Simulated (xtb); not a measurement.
xtb input (GFN2-xTB):

```bash
xtb mol.xyz --gfn 2 --sp --chrg 1 --uhf 2
```
mol.xyz:
```
3

B     -0.00000000    -0.00000000    -0.61304571
N      0.00000000     0.00000000     0.69245456
H     -0.00000000    -0.00000000    -1.78195339
```

End of the output:

```
         :::::::::::::::::::::::::::::::::::::::::::::::::::::
         ::                     SUMMARY                     ::
         :::::::::::::::::::::::::::::::::::::::::::::::::::::
         :: total energy              -3.918992641650 Eh    ::
         :: gradient norm              0.069071051753 Eh/a0 ::
         :: HOMO-LUMO gap              5.714545329742 eV    ::
         ::.................................................::
         :: SCC energy                -3.972956406075 Eh    ::
         :: -> isotropic ES            0.173319967857 Eh    ::
         :: -> anisotropic ES         -0.011435292698 Eh    ::
         :: -> anisotropic XC          0.006201962582 Eh    ::
         :: -> dispersion             -0.000329745707 Eh    ::
         :: repulsion energy           0.053963764426 Eh    ::
         :: add. restraining           0.000000000000 Eh    ::
         :: total charge               1.000000000000 e     ::
         :::::::::::::::::::::::::::::::::::::::::::::::::::::

           -------------------------------------------------
          |                Property Printout                |
           -------------------------------------------------

    * Orbital Energies and Occupations

         #    Occupation            Energy/Eh            Energy/eV
      -------------------------------------------------------------
         1        2.0000           -0.9633856             -26.2151
         2        2.0000           -0.8364426             -22.7608
         3        1.5000           -0.8228732             -22.3915
         4        1.5000           -0.8228732             -22.3915
         5        1.0000           -0.7969707             -21.6867 (HOMO)
         6                         -0.5869650             -15.9721 (LUMO)
         7                         -0.5869650             -15.9721
         8                         -0.1858518              -5.0573
         9                          0.4381118              11.9216
      -------------------------------------------------------------
                  HL-Gap            0.2100057 Eh            5.7145 eV
             Fermi-level           -0.7574205 Eh          -20.6105 eV

     #   Z          covCN         q      C6AA      α(0)
Note: The following floating-point exceptions are signalling: IEEE_DENORMAL
normal termination of xtb
     1   5 B        1.780     0.419    32.237    11.963
     2   7 N        0.841     0.292    16.868     5.971
     3   1 H        0.939     0.289     0.741     1.346

 Mol. C6AA /au·bohr⁶  :        111.031650
 Mol. C8AA /au·bohr⁸  :       3312.376291
 Mol. α(0) /au        :         19.279917

Wiberg/Mayer (AO) data.
largest (>0.10) Wiberg bond orders for each atom

 ---------------------------------------------------------------------------
     #   Z sym  total        # sym  WBO       # sym  WBO       # sym  WBO
 ---------------------------------------------------------------------------
     1   5 B    2.845 --     2 N    2.086     3 H    0.759
     2   7 N    2.224 --     1 B    2.086     3 H    0.137
     3   1 H    0.896 --     1 B    0.759     2 N    0.137
 ---------------------------------------------------------------------------

Topologies differ in total number of bonds
Writing topology from bond orders to xtbtopo.mol

molecular dipole:
                 x           y           z       tot (Debye)
 q only:        0.000       0.000      -1.077
   full:       -0.000      -0.000      -1.163       2.956
molecular quadrupole (traceless):
                xx          xy          yy          xz          yz          zz
 q only:       -2.169       0.000      -2.169       0.000       0.000       4.339
  q+dip:       -3.367       0.000      -3.367       0.000       0.000       6.734
   full:       -2.096      -0.000      -2.096       0.000       0.000       4.193

           -------------------------------------------------
          | TOTAL ENERGY               -3.918992641650 Eh   |
          | GRADIENT NORM               0.069071051753 Eh/α |
          | HOMO-LUMO GAP               5.714545329742 eV   |
           -------------------------------------------------

------------------------------------------------------------------------
------------------------------------------------------------------------
 total:
 SCF:
```
